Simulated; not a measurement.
`O[Si]1(O[SiH3])CO1` + `B1O[SiH2]1` → `[SiH3][SiH]1BO1` + `O[Si]1(O)CO1`  (formal exchange of groups at the Si–O bond)

Program: an electronic-structure code. Geometries: PBE0-D4/def2-TZVP. ΔE: electronic, gas phase. CCSD(T)/CBS adds triple-zeta CCSD(T) − MP2 to the extrapolated MP2 energy (def2 sets, frozen cores). Functionals use def2-TZVPP. B3LYP here is the variant with VWN-RPA as its local correlation; programs differ in this. Each species was taken in one conformer, which may not be the lowest.

`O[Si]1(O[SiH3])CO1`:

Cartesian coordinates in Å:
```
O 0.623 2.358 -0.295
Si -0.093 0.922 -0.071
O 1.074 -0.170 -0.230
Si 1.361 -1.785 -0.350
C -1.626 0.626 0.804
O -1.566 0.642 -0.718
H 0.043 3.119 -0.363
H 1.297 -2.195 -1.773
H 0.350 -2.540 0.433
H 2.714 -2.044 0.194
H -2.265 1.420 1.186
H -1.912 -0.353 1.182
```

`B1O[SiH2]1`:

```xyz
6

B     0.486   -0.361    0.981
O    -0.729   -0.692    0.524
Si   -0.053    0.392   -0.677
H     1.069   -0.678    1.968
H    -0.867    1.623   -0.809
H     0.095   -0.283   -1.987
```

`[SiH3][SiH]1BO1`:

Z-matrix (Å, degrees):
```
Si
Si 1 2.331
H 1 1.488 2 108.5
H 1 1.486 2 109.2 3 119.1
H 1 1.488 2 111.6 3 -119.8
B 2 1.908 1 125.2 3 -123.3
O 2 1.769 1 112.1 3 -169.7
H 2 1.487 1 113.3 3 65.3
H 6 1.189 2 165.0 1 96.1
```

`O[Si]1(O)CO1`:

Z-matrix (Å, degrees):
```
Si
O 1 1.619
C 1 1.792 2 125.8
O 1 1.619 2 103.9 3 -157.5
O 1 1.634 2 120.6 3 63.6
H 2 0.958 1 116.8 3 -28.9
H 3 1.089 1 123.5 2 7.4
H 3 1.089 1 123.5 2 -159.9
H 4 0.958 1 116.7 2 -172.8
```

| level | ΔE (kJ/mol) | difference from CCSD(T)/CBS |
| --- | --- | --- |
| r2SCAN-D4 | 88.3 | -9.4 |
| PBE0-D4 | 79.0 | -18.7 |
| B3LYP-D4 | 97.8 | 0.1 |
| ωB97X-V | 95.9 | -1.8 |
| ωB97M-V | 99.7 | 2.0 |
| PBE | 68.1 | -29.6 |
| SCS-MP2/def2-TZVPP | 109.4 | 11.7 |
| CCSD/def2-TZVPP | 102.1 | 4.4 |
| CCSD(T)/def2-TZVPP | 97.5 | -0.2 |
| HF/def2-QZVPP | 128.8 | 31.1 |
| CCSD(T)/CBS | 97.7 | 0 |

Largest T1 diagnostic among the species: 0.017.

From PBE to PBE0 (25 % exact exchange), in def2-TZVPP and without D4, ΔE moves by +9.8 kJ/mol. In def2-TZVPP, CCSD(T) changes the Hartree–Fock value by −28.5 kJ/mol (the triples alone add −4.5 kJ/mol) and MP2 changes it by −22.2 kJ/mol.

CCSD(T)/CBS has its own doubt, a few kJ/mol and more with outer-core shells, so smaller differences from it don't rank the levels.

Wall-clock times of runs on species here (6 to 12 atoms): PBE0-D4/def2-TZVPP single point (4 runs), 1.5 to 4 s each on 2 threads, plus one NVIDIA H100 GPU for one of the runs; wB97X-V/def2-TZVPP single point (4 runs), 3.3 to 12 s each on 2 threads, plus one NVIDIA H100 GPU for one of the runs; MP2/def2-QZVPP single point (4 runs), 3.6 to 28 s each on 2 threads, plus one NVIDIA H100 GPU for one of the runs; PBE0-D4/def2-TZVP vibrational analysis (3 runs), 34 s to 3 min each on 2 threads. They ran on various AMD EPYC and Arm Neoverse processors. The hosts and some GPUs were shared with other jobs. The program was a development build.
